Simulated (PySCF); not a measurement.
# Md: fine-structure interval

Md [Rn] 5f13 7s2 [5f5/2^6 5f7/2^7, M_J = 7/2] → Md [Rn] 5f13 7s2 [5f5/2^5 5f7/2^8, M_J = 5/2], as a difference of total energies. Computed with PySCF 2.14 in dyall-v2z (26s23p17d12f2g, 282 functions), with the two-component X2C-1e Hamiltonian. Correlated levels: [Kr] 4d10 4f14 frozen; the 180 highest virtual spinors dropped. "Screened" scales the spin-orbit matrix elements by Boettger's factors to mimic the two-electron term; Breit and QED terms are absent.

```csv
method,fine-structure interval (cm⁻¹)
GHF (screened spin-orbit),17350
GMP2 (screened spin-orbit),17898
GHF (bare spin-orbit),24349
```
